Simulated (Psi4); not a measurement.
Cl$_{3}$Zr, charge +1, singlet, at a GFN2-xTB geometry (such geometries of metal compounds can be far from the true shape) (the multiplicity is a formal guess) (core potentials on Zr).

Here is a job for Psi4.
```
memory 2 GB

molecule mol {
1 1
Zr    0.158754    0.510567    0.335888
Cl    1.747823   -0.702300   -0.689548
Cl   -0.901356   -1.204847    1.326458
Cl   -1.220007    0.705813   -1.427235
}

set {
  basis def2-sv(p)
  reference rks
}

energy('pbe0')
print_variables()
```

Question: What number of basis functions does PBE0/def2-SV(P) run with Psi4 1.11 give?

Answer: 78

Question: What is the computed total energy (PBE0/def2-SV(P))?

Answer: -1426.6471 Eh

Question: Predict the nuclear repulsion energy from PBE0/def2-SV(P).

Answer: 280.4200 Eh
